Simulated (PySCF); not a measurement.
Ligand exchange on a metal centre used in film growth or etching (Nb Cl-CH3). Isolated molecules, 0 K electronic values unless said otherwise. One relaxed conformer stands for each flexible species; it need not be the lowest.

Level of theory: TPSSh-D3(BJ)/def2-TZVP // BP86-D3(BJ)/def2-SVP run with PySCF. All candidates: neutral, multiplicity 1. 

The dipole moment is 0.00 D and the HOMO comes out as -8.51 eV. The HOMO–LUMO gap is 3.69 eV.

Say which member has these values.
A) [Nb(Cl)5]
B) [Nb(Cl)(CH3)4]
C) [Nb(Cl)2(CH3)3]
D) [Nb(Cl)4(CH3)]

A, [Nb(Cl)5]. The others give [Nb(Cl)4(CH3)]: 1.35 D, -8.17 eV, 3.83 eV; [Nb(Cl)(CH3)4]: 2.21 D, -6.95 eV, 4.01 eV; [Nb(Cl)2(CH3)3]: 1.63 D, -7.28 eV, 3.87 eV
